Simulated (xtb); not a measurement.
xtb input (GFN2-xTB):

```bash
xtb mol.xyz --gfn 2 --sp --chrg -1 --uhf 1
```
mol.xyz:
```
1

Pd     0.00000000     0.00000000     0.00000000
```

End of the output:

```
         :::::::::::::::::::::::::::::::::::::::::::::::::::::
         ::                     SUMMARY                     ::
         :::::::::::::::::::::::::::::::::::::::::::::::::::::
         :: total energy              -4.549384582094 Eh    ::
         :: gradient norm              0.000000000000 Eh/a0 ::
         :: HOMO-LUMO gap              4.359279889705 eV    ::
         ::.................................................::
         :: SCC energy                -4.549384582094 Eh    ::
Note: The following floating-point exceptions are signalling: IEEE_DENORMAL
normal termination of xtb
         :: -> isotropic ES            0.204112484017 Eh    ::
         :: -> anisotropic ES          0.000000000000 Eh    ::
         :: -> anisotropic XC          0.000000000000 Eh    ::
         :: -> dispersion              0.000000000000 Eh    ::
         :: repulsion energy           0.000000000000 Eh    ::
         :: add. restraining           0.000000000000 Eh    ::
         :: total charge              -1.000000000000 e     ::
         :::::::::::::::::::::::::::::::::::::::::::::::::::::

           -------------------------------------------------
          |                Property Printout                |
           -------------------------------------------------

    * Orbital Energies and Occupations

         #    Occupation            Energy/Eh            Energy/eV
      -------------------------------------------------------------
         1        2.0000           -0.1261519              -3.4328
         2        2.0000           -0.1261519              -3.4328
         3        2.0000           -0.1261519              -3.4328
         4        2.0000           -0.1261519              -3.4328
         5        2.0000           -0.1261519              -3.4328
         6        1.0000            0.0237780               0.6470 (HOMO)
         7                          0.1839786               5.0063 (LUMO)
         8                          0.1839786               5.0063
         9                          0.1839786               5.0063
      -------------------------------------------------------------
                  HL-Gap            0.1602006 Eh            4.3593 eV
             Fermi-level            0.0263457 Eh            0.7169 eV

     #   Z          covCN         q      C6AA      α(0)
     1  46 Pd       0.000    -1.000   734.753    66.260

 Mol. C6AA /au·bohr⁶  :        734.753110
 Mol. C8AA /au·bohr⁸  :      67320.661164
 Mol. α(0) /au        :         66.259609

Wiberg/Mayer (AO) data.
largest (>0.10) Wiberg bond orders for each atom

 ---------------------------------------------------------------------------
     #   Z sym  total        # sym  WBO       # sym  WBO       # sym  WBO
 ---------------------------------------------------------------------------
     1  46 Pd   0.000
 ---------------------------------------------------------------------------

molecular dipole:
                 x           y           z       tot (Debye)
 q only:        0.000       0.000       0.000
   full:        0.000       0.000       0.000       0.000
molecular quadrupole (traceless):
                xx          xy          yy          xz          yz          zz
 q only:        0.000       0.000       0.000       0.000       0.000       0.000
  q+dip:        0.000       0.000       0.000       0.000       0.000       0.000
   full:        0.000       0.000       0.000       0.000       0.000       0.000

           -------------------------------------------------
          | TOTAL ENERGY               -4.549384582094 Eh   |
          | GRADIENT NORM               0.000000000000 Eh/α |
          | HOMO-LUMO GAP               4.359279889705 eV   |
           -------------------------------------------------

------------------------------------------------------------------------
------------------------------------------------------------------------
 total:
 SCF:
```
